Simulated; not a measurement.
Reaction (formal hydrolysis of a V–O bond): `C[O][V](=[O])([OH])[F]` + H₂O → `[O]=[V]([OH])([OH])[F]` + CH₃OH

Computed with an electronic-structure code on PBE0-D4/def2-TZVP structures; ΔE is electronic, products minus reactants. CBS: MP2 limit from def2 TZ/QZ plus the TZ coupled-cluster correction, frozen cores. This one scheme is used for every species. Functionals use def2-TZVPP. For V outer-core shells are correlated without core-valence functions, which leaves a few kJ/mol of doubt a bond. Scalar relativity is left out up to krypton. One conformer a species, not always the lowest.

```tsv
level	ΔE (eV)
revPBE-D4	0.19
CCSD/CBS(def2)	0.19
```

What does CCSD(T)/CBS give? (An estimate is asked.)

The calculation gave: +0.23 eV. The listed levels differ from it by -0.04, -0.04 eV.

Largest T1 diagnostic among the species: 0.032, so the coupled-cluster value is less sure than usual.

The D4 term adds +0.04 eV with B3LYP and +0.03 eV with PBE0; it sums over pairs of atoms, weighted by their polarisabilities, and B3LYP, whose exchange is more repulsive, gets the larger term. Leaving LDA and LC-ωPBE aside and taking each functional with its dispersion term where it has one, the values, not all of them listed here, spread over 0.06 eV, from ωB97M-V to BLYP-D4. LDA lies +0.04 eV from PBE without D4.

B3LYP here is the variant with VWN-RPA as its local correlation; programs differ in this.

CCSD(T)/CBS has its own doubt, a few kJ/mol and more with outer-core shells, so smaller differences from it don't rank the levels.

Wall times of runs on species here (3 to 10 atoms): revPBE-D4/def2-TZVPP single point (4 runs), 0.2 to 3 s each on 2 to 4 threads, plus one NVIDIA H100 GPU for one of the runs; PBE0-D4/def2-TZVP vibrational analysis (4 runs), 0.8 to 99 s each on 2 to 4 threads, plus one NVIDIA H100 GPU for one of the runs. The processor was AMD EPYC 7R13 (where recorded). Some hosts and some GPUs were shared with other jobs. The program was a development build.
